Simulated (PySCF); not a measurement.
The aim was a calculation of C6H10O, triplet, geometry from GFN2-xTB (a higher spin typed on purpose: for a closed-shell molecule this is an excited state) with PySCF with WB97X/6-31G.

Input for PySCF:
```python
from pyscf import gto, scf, dft

mol = gto.M(
    atom='''
O     2.36106128    0.44277604    0.25723720
C     1.13365009    0.20047069   -0.01331276
C     0.09077164    1.31333637    0.22839384
C    -1.17819378    1.01003033   -0.54363085
C    -1.77543362   -0.32572408   -0.11187780
C    -0.74431059   -1.42919847   -0.32745964
C     0.52779214   -1.14352997    0.44612814
H    -0.12591387    1.40045300    1.30206483
H     0.55624689    2.23831196   -0.11286847
H    -1.89956956    1.81101126   -0.36035552
H    -0.96186879    0.98739082   -1.61340380
H    -2.67856603   -0.53728156   -0.68634433
H    -2.04820434   -0.28058690    0.94492597
H    -0.51645648   -1.51665306   -1.39148850
H     1.29184323   -1.89710476    0.25362361
H     0.32154775   -1.11511178    1.52500114
''',
    basis='6-31g',
    spin=2,
    verbose=4,
)

mf = dft.UKS(mol)
mf.xc = 'wb97x'
mf.kernel()
```

What the program printed (banner, timings and long lists left out):

```
Traceback (most recent call last):
  File "input.py", line 3, in <module>
  File "site-packages/pyscf/gto/mole.py", line 119, in M
  File "site-packages/pyscf/gto/mole.py", line 2604, in build
  File "site-packages/pyscf/gto/mole.py", line 2392, in nelec
RuntimeError: Electron number 53 and spin 2 are not consistent
Note mol.spin = 2S = Nalpha - Nbeta, not 2S+1
```

Why isn't this the intended calculation, and what should change?

The line of atom 14 (H) was lost. The program stops before any SCF cycle: `RuntimeError: Electron number 53 and spin 2 are not consistent`. Mend: put the missing hydrogen line back.
```diff
+H    -1.15320435   -2.38494651    0.01150188
```
The mended run converges to -309.60743 Eh.
